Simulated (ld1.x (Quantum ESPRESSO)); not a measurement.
## revPBE PAW dataset for aluminium (Al), scalar-relativistic all-electron reference.

Input for ld1.x (Quantum ESPRESSO) 7.5:

```
&input
   title='Al', zed=13., rel=1, dft='REVPBE', iswitch=3,
   config='[Ne] 3s2 3p1',
   nld=2, rlderiv=2.55, eminld=-3.0, emaxld=5.0, deld=0.02
 /
 &inputp
   pseudotype=3, lpaw=.true., tm=.true., lloc=-2, rcloc=2.10,
   nlcc=.true., new_core_ps=.true.,
   which_augfun='BESSEL', rmatch_augfun=1.25,
   file_pseudopw='Al.UPF', file_wfcaegen='ae.wfc', file_wfcncgen='nc.wfc', file_beta='beta', file_chi='chi', file_wfcusgen='us.wfc'
 /
4
3S  1  0   2.00   0.00  1.55  2.05  0.0
3S  1  0   0.00   2.80  1.55  2.05  0.0
3P  2  1   1.00   0.00  2.10  2.35  0.0
3P  2  1   0.00   0.70  2.10  2.35  0.0
 &test
   configts(1)='3s2 3p1'
 /
```

Command:

```bash
ld1.x < Al.in > Al.out
```

The program printed (shortened: banner, matrices, multipoles, cross overlaps and the repeated all-electron block are left out):

```
[... start of the log left out ...]

     s(1S/1S) =  1.000000  <r> =   0.1201  <r2> =    0.0194  r(max) =   0.0779
     s(2S/2S) =  1.000000  <r> =   0.6254  <r2> =    0.4689  r(max) =   0.4954
     s(2P/2P) =  1.000000  <r> =   0.6030  <r2> =    0.4623  r(max) =   0.4264
     s(3S/3S) =  1.000000  <r> =   2.5495  <r2> =    7.5822  r(max) =   2.1118
     s(3P/3P) =  1.000000  <r> =   3.4508  <r2> =   14.4033  r(max) =   2.6447

     ------------------------ End of All-electron run ------------------------

     --------------------- Generating PAW atomic setup --------------------

      Generating local potential from pseudized AE potential:
      Matching radius rcloc =   2.1000
      Enforcing V''(0)=0 (lloc=-2)

      Local pseudo, rcloc= 2.086 Estimated cut-off energy=     6.67 Ry

      Computing core charge for nlcc:

       r > 1.31 : true rho core
      Core charge pseudized with two Bessel functions
      Integrated core pseudo-charge :   3.66
      Wfc-us  3S rcutus= 2.034  Estimated cut-off energy=    10.63 Ry
      Wfc-us  3S rcutus= 2.034  Estimated cut-off energy=    19.05 Ry
      Wfc-us  3P rcutus= 2.363  Estimated cut-off energy=    13.17 Ry
      Wfc-us  3P rcutus= 2.363  Estimated cut-off energy=    14.97 Ry

     Required augmentation: BESSEL   radius:    1.250000
     Suggested rho cutoff for augmentation:  34.05 Ry

 %%%%%%%%%%%%%%%%%%%%%%%%%%%%%%%%%%%%%%%%%%%%%%%%%%%%%%%%%%%%%%%%%%%%%%%%%%%%%%
     Error in routine new_paw_hamiltonian (1):
     negative rho
 %%%%%%%%%%%%%%%%%%%%%%%%%%%%%%%%%%%%%%%%%%%%%%%%%%%%%%%%%%%%%%%%%%%%%%%%%%%%%%

     stopping ...
```

The run stopped because the spherical valence density built from the smooth waves and the augmentation charge turned negative at some radius.

The run took about 0.11 s on one core of a shared server CPU.
